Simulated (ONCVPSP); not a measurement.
## How hard is this Th (Z = 90) ONCV potential?

| Item | Value |
| --- | --- |
| Element | Th (Z = 90) |
| Generator | ONCVPSP 4.0.1 |
| Type | optimised norm-conserving Vanderbilt (ONCV) |
| Functional | PBE |
| Relativity | scalar-relativistic |
| Frozen core | [Xe] 4f14 5d10 6s2 |
| Valence charge | 10 |
| Reference configuration | 6p6 6d2 7s2 |
| Partial waves | 7s: rc 3.50 bohr, ncon 5, nbas 10, qcut 1.7 1/bohr, 3 projectors, debl 2.7 Ha; 6p: rc 2.85 bohr, ncon 3, nbas 6, qcut 4.2 1/bohr, 2 projectors, debl 3 Ha; 6d: rc 3.55 bohr, ncon 4, nbas 8, qcut 4.1 1/bohr, 2 projectors, debl 2.2 Ha; f scattering state at 0.12 Ha: rc 2.75 bohr, ncon 4, nbas 8, qcut 4.1 1/bohr, 2 projectors, debl 3.7 Ha |
| Local potential | polynomial inside 2.05 bohr (lpopt 5, dvloc0 2 Ha) |
| Core correction | Teter function, fcfact 4.75, rcfact 1.3 |

In the f channel the program set the typed energies aside and used -0.140, 3.560 Ha.

Q: For each optimised wave give the share of its norm inside rc, the residual kinetic energy above qcut (Ha) and the cutoffs (Ha) for errors of 10, 1, 0.1 and 0.01 mHa per electron.

A:

```json
{"wave": "7s", "norm inside rc": "0.372", "residual KE": "2.0e-03", "10 mHa": "0.9", "1 mHa": "1.9", "0.1 mHa": "7.2", "0.01 mHa": "18.9"}
{"wave": "s projector 2", "norm inside rc": "0.215", "residual KE": "5.6e-01", "10 mHa": "9.9", "1 mHa": "26.3", "0.1 mHa": "30.2", "0.01 mHa": "33.2"}
{"wave": "s projector 3", "norm inside rc": "0.145", "residual KE": "1.1e+00", "10 mHa": "13.0", "1 mHa": "34.7", "0.1 mHa": "39.2", "0.01 mHa": "45.0"}
{"wave": "6p", "norm inside rc": "0.927", "residual KE": "2.4e-06", "10 mHa": "3.3", "1 mHa": "4.3", "0.1 mHa": "5.3", "0.01 mHa": "6.6"}
{"wave": "p projector 2", "norm inside rc": "0.179", "residual KE": "6.5e-05", "10 mHa": "4.3", "1 mHa": "6.3", "0.1 mHa": "8.4", "0.01 mHa": "22.8"}
{"wave": "6d", "norm inside rc": "0.690", "residual KE": "4.4e-08", "10 mHa": "3.3", "1 mHa": "4.6", "0.1 mHa": "5.7", "0.01 mHa": "6.6"}
{"wave": "d projector 2", "norm inside rc": "0.237", "residual KE": "2.1e-05", "10 mHa": "4.6", "1 mHa": "6.2", "0.1 mHa": "7.6", "0.01 mHa": "10.0"}
{"wave": "f projector 1", "norm inside rc": "0.917", "residual KE": "4.6e-02", "10 mHa": "20.9", "1 mHa": "35.2", "0.1 mHa": "45.8", "0.01 mHa": "68.6"}
{"wave": "f projector 2", "norm inside rc": "0.150", "residual KE": "6.9e-01", "10 mHa": "41.2", "1 mHa": "47.8", "0.1 mHa": "62.1", "0.01 mHa": "94.7"}
```

The occupied waves need 4.6 Ha and 7.2 Ha for 1 and 0.1 mHa. The cutoffs count occupied waves only; projector 2 of the f channel, the hardest unoccupied one, needs 48 Ha at the loose tolerance. Note: no bound ghost flagged; GHOST(+) flagged for s at 64.2 eV.

Cost: the ONCVPSP run behind this took 4.9 s (wall time) on one thread (processor not recorded).
